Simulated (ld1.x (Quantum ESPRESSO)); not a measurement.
# LDA (PZ) PAW dataset for Ba (Z = 56), fully relativistic all-electron reference.

* Element: Ba (Z = 56)
* Generator: ld1.x (Quantum ESPRESSO) 7.5
* Type: PAW
* Functional: LDA (PZ)
* Relativity: fully relativistic
* Frozen core: [Xe]
* Valence charge: 2
* Reference configuration: 5d0 6s1 6p0 (charge +1)
* Partial waves: 6s (bound): rcut 2.65, rcutus 3.20 bohr; 6s channel at 1.75 Ry: rcut 2.65, rcutus 3.20 bohr; 6p (bound, empty): rcut 3.30, rcutus 4.55 bohr; 6p channel at 0.75 Ry: rcut 3.30, rcutus 4.55 bohr; 5d (bound, empty): rcut 4.60, rcutus 4.85 bohr; 5d channel at 1.45 Ry: rcut 4.60, rcutus 4.85 bohr
* Local potential: all-electron potential smoothed inside 2.50 bohr (lloc = -1)
* Core correction: a·sin(br)/r model core inside 1.90 bohr
* Augmentation charge: BESSEL, radius 2.55 bohr

Open shells are filled in proportion to 2j + 1 (rel_dist='average').

All-electron outer shells of the reference configuration (LDA (PZ), scalar-relativistic, ld1.x):

```json
{"shell": "5p", "level (eV)": "-24.49", "outermost node (bohr)": "0.86", "outermost maximum (bohr)": "1.67"}
{"shell": "6s", "level (eV)": "-7.82", "outermost node (bohr)": "1.95", "outermost maximum (bohr)": "3.81"}
{"shell": "5d", "level (eV)": "-7.26", "outermost node (bohr)": "1.00", "outermost maximum (bohr)": "2.43"}
{"shell": "6p", "level (eV)": "-5.12", "outermost node (bohr)": "2.31", "outermost maximum (bohr)": "4.77"}
```

(1) Does the generator finish with these settings?

Results:

(1) No. ld1.x (Quantum ESPRESSO) 7.5 stopped with "new_paw_hamiltonian: negative rho": the spherical valence density built from the smooth waves and the augmentation charge turned negative at some radius.

The calculation behind this lasted 0.25 s of wall time on one thread (processor not recorded).
